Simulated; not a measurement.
Molecule: C2H11N2Si, net charge 1, singlet state. It need not be the lowest isomer of its formula. 
Geometry from a B3LYP-D3(BJ)/def2-TZVP optimisation:
SMILES: C[Si](C)(N)[NH3+]
```xyz
16

C      1.5358     0.4936     0.9678
Si    -0.0300     0.1773     0.0459
C     -1.5941    -0.0432     0.9980
N     -0.2019     1.1013    -1.3516
N      0.2740    -1.6321    -0.6159
H      2.4053     0.5198     0.3070
H      1.7160    -0.2571     1.7401
H      1.4745     1.4640     1.4650
H     -1.8503     0.8939     1.4970
H     -2.4348    -0.3103     0.3537
H     -1.4994    -0.8085     1.7711
H     -1.0943     1.3410    -1.7551
H      0.5520     1.6233    -1.7709
H      0.3993    -2.3212     0.1270
H     -0.5085    -1.9451    -1.1920
H      1.1051    -1.6684    -1.2075
```
Charge +1, spin multiplicity 1.

Basis-set convergence of Hartree-Fock and CCSD(T) correlation energies (hartree) with the program. Correlated levels leave the core frozen unless marked. No spin-orbit coupling. Non-relativistic.

```
basis        functions       E(HF)  E(corr, CCSD(T))
-----------  ---------  ----------  ----------------
cc-pV(D+d)Z        134  -479.87240          -0.82189
cc-pV(T+d)Z        313  -479.95377          -0.99982
cc-pV(Q+d)Z        614  -479.97047          -1.05410
```

Extrapolating the two largest sets (X = 3 and 4) as X^-3: E(corr) = (64·(-1.05410) - 27·(-0.99982))/37 = -1.0937 Eh, an estimate of the basis-set limit. The largest set recovers 96.4 % of it, the smallest 75.1 %.
